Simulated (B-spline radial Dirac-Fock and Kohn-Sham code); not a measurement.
Elastic and transport cross sections of americium for electrons

The computed values come from a radial atomic solver: relativistic (Dirac) partial waves in the static field of the Dirac-Fock atom with Furness-McCarthy exchange, without polarisation or absorption potentials. σ_tr1 and σ_tr2 weight the cross section with 1 − P₁ and 1 − P₂ of cos θ; "backward" is the share scattered beyond 90°.

| energy (eV) | σ (a₀²) | σ_tr1 (a₀²) | σ_tr2 (a₀²) | σ/σ_tr1 | backward (%) |
| --- | --- | --- | --- | --- | --- |
| 1090 | 13.2 | 2.61 | 2.72 | 5.05 | 8.2 |
| 1380 | 11.8 | 2.14 | 2.12 | 5.50 | 7.5 |
| 1420 | 11.6 | 2.09 | 2.06 | 5.57 | 7.4 |
| 1490 | 11.4 | 2.00 | 1.96 | 5.69 | 7.3 |
| 1500 | 11.3 | 1.99 | 1.95 | 5.71 | 7.3 |
| 2000 | ? | ? | ? | ? | ? |
| 2200 | 9.43 | 1.35 | 1.34 | 6.97 | 6.1 |
| 2310 | 9.21 | 1.29 | 1.28 | 7.17 | 6.0 |
| 3000 | 8.09 | 0.958 | 1.01 | 8.45 | 4.9 |
| 3290 | 7.73 | 0.860 | 0.926 | 8.99 | 4.6 |
| 3770 | 7.21 | 0.730 | 0.817 | 9.87 | 4.0 |
| 4460 | 6.61 | 0.594 | 0.698 | 11.1 | 3.4 |
| 5000 | 6.22 | 0.514 | 0.625 | 12.1 | 3.0 |
| 7230 | 5.10 | 0.317 | 0.430 | 16.1 | 2.0 |
| 8300 | 4.73 | 0.264 | 0.371 | 17.9 | 1.8 |
| 8550 | 4.65 | 0.253 | 0.359 | 18.4 | 1.7 |
| 8610 | 4.64 | 0.251 | 0.356 | 18.5 | 1.7 |
| 10000 | 4.26 | 0.204 | 0.301 | 20.9 | 1.5 |
| 10700 | 4.11 | 0.186 | 0.279 | 22.1 | 1.4 |
| 11200 | 4.00 | 0.175 | 0.265 | 22.9 | 1.3 |
| 11700 | 3.90 | 0.164 | 0.251 | 23.7 | 1.2 |

Question: Fill in the row for 2 keV.

Answer: σ = 9.88 a₀², σ_tr1 = 1.50 a₀², σ_tr2 = 1.47 a₀², σ/σ_tr1 = 6.60, backward 6.4 %. The ratio σ/σ_tr1 is roughly the number of elastic collisions that randomise the direction.
